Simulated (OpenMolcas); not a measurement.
# Pa4+: moving or changing the point charges

Pa4+ among 6 point charges of -1.5 e arranged as an octahedron (Oh), 2.32 Å from the ion.

```json
{
 "Program": "OpenMolcas 26.06",
 "Method": "SS-CASPT2, IPEA 0.25 Eh, imaginary shift 0.1 Eh (closed shells correlated: 6s 6p)",
 "Basis": "ANO-RCC-VDZP [8s7p5d3f1g]",
 "Scalar Hamiltonian": "DKH2, point nucleus",
 "Active space": "1 electron in 7 orbitals (5f)",
 "State averaging": "2S+1 = 2 odd, 7 roots",
 "Spin-orbit coupling": "state interaction with AMFI integrals over the reference wave functions"
}
```

Runs around this geometry, states (labels of O, the rotations of Oh). Energies in cm-1 above the lowest state or level, χT in cm3 K/mol.

| R (Å) | Ground state | First state of that spin | First gap with spin-orbit (degeneracies) | Width of lowest J | χT at 300 K |
| --- | --- | --- | --- | --- | --- |
| 2.32 | 2A2 | 2T2 1360 | 1720 (2, 4) | 1721 | 0.296 |
| 2.42 | 2A2 | 2T2 1070 | 1380 (2, 4) | 1383 | 0.343 |
| 2.7 | 2A2 | 2T2 530 | 790 (2, 4) | 790 | 0.492 |

Taking the width of the lowest J multiplet as R^-n, n = -ln(790 / 1721) / ln(2.7 / 2.32) = 5.1 between the shortest and longest distance.

Roots that are degenerate in the reference are averaged as groups; the widest CASPT2 spread within a group is 140 cm-1 (the 3-fold group of multiplicity 2 near 2680 cm-1 above the lowest state of its run, R = 2.42). Shifts and gaps below about the spread of the groups concerned are not significant. This is an electrostatic model: the charges have no orbitals. No measured value stands beside these numbers.

Time and hardware: 3 timed runs behind this needed 1.2 to 1.8 s of wall time each, on one thread of Arm Neoverse V1 or Arm Neoverse V2 (where recorded). Launch command: `OMP_NUM_THREADS=1 MOLCAS_MEM=2252 MOLCAS_PROJECT=a pymolcas a.inp > a.log`. Some hosts were shared, so the times are rough.
